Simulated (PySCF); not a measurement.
C8H9F.
Cartesian coordinates in Å at the GFN2-xTB level; atoms count from 1:
```
atom  x, y, z in Å
C1     2.8976   -0.2426    0.1672
C2     1.4083   -0.1032    0.0898
C3     0.8220    1.0398   -0.4388
C4    -0.5530    1.1616   -0.5251
C5    -1.3979    0.1501   -0.0891
C6    -2.8880    0.2563   -0.1815
C7    -0.7906   -0.9854    0.4324
F8    -1.5722   -2.0004    0.8742
C9     0.5790   -1.1265    0.5291
H10    3.3707    0.7284    0.2921
H11    3.1843   -0.8855    0.9956
H12    3.2777   -0.6873   -0.7531
H13    1.4509    1.8467   -0.7855
H14   -0.9855    2.0619   -0.9369
H15   -3.3565   -0.1741    0.7012
H16   -3.2496   -0.2944   -1.0505
H17   -3.1935    1.2947   -0.2797
H18    0.9875   -2.0338    0.9470
```

NICS = −σ at a ghost point: NICS(0) at the centroid of the ring atoms, NICS(1) 1 Å to either side along the normal of their mean plane, zz for the tensor component along that normal. Level: GIAO PBE0/pcSseg-1 (PySCF, non-relativistic, gas phase) on the GFN2-xTB geometry, one conformer.

Ring bond lengths (Å), with Mayer bond orders in brackets: C2–C3 1.389 (1.41), C3–C4 1.383 (1.45), C4–C5 1.388 (1.41), C5–C7 1.389 (1.35), C7–C9 1.380 (1.46), C9–C2 1.388 (1.37).

**Question.** What do the NICS probes read (ppm)?

**Answer.** 
```json
{"ring": "C2–C3–C4–C5–C7–C9", "type": "6-membered carbocycle; formal bonds all aromatic", "NICS(0)": "-10.1", "NICS(1), two faces": "-11.1 / -11.3", "NICS(1)zz, two faces": "-26.5 / -26.8", "rms pucker (Å)": "0.00", "centre to ring atoms, mean (Å)": "1.39"}
```

**Question.** What do they say, and how far can they be read as aromaticity?

**Answer.** 
- C2–C3–C4–C5–C7–C9: mean NICS(1)zz -26.6 ppm, shielded. For a flat ring without four-coordinate atoms the NICS criterion counts such a value as aromatic.

**Question.** What does the geometric index give? Use HOMA with the parameters of Krygowski (1993).

**Answer.** 
- C2–C3–C4–C5–C7–C9: HOMA 1.00 = 1 − EN − GEO, with mean bond length 1.386 Å, EN = α(Ropt − mean)² = 0.001 and GEO = α × variance = 0.003. The geometric and the magnetic index point the same way.

**Question.** How shielded are the nuclei of the rings and their hydrogens (means over atoms taken as equivalent)?

**Answer.** 
| atoms | environment | σ isotropic (ppm) | principal values of the symmetric part, first atom (ppm) |
| --- | --- | --- | --- |
| C2 | substituted aromatic carbon | 43.7 | -54.6, 13.5, 172.3 |
| C3 | aromatic CH carbon | 57.6 | -44.9, 53.7, 164.1 |
| C4 | aromatic CH carbon | 50.3 | -52.0, 45.4, 157.6 |
| C5 | substituted aromatic carbon | 59.3 | -17.2, 25.3, 169.9 |
| C7 | aromatic C–F carbon | 15.7 | -68.4, 35.1, 80.5 |
| C9 | aromatic CH carbon | 65.7 | -16.1, 58.4, 155.0 |
| H13 | aromatic hydrogen | 24.58 | 20.9, 24.4, 28.4 |
| H14 | aromatic hydrogen | 24.32 | 20.6, 24.1, 28.3 |
| H18 | aromatic hydrogen | 24.58 | 20.7, 24.1, 28.9 |

The PBE0/pcSseg-1 NMR shielding run behind this (18 atoms in its input) took 81 s (wall time) on one thread of Intel Xeon at 2.5 GHz, with a peak memory of 0.86 GiB. The machine was shared, so the time is rough.
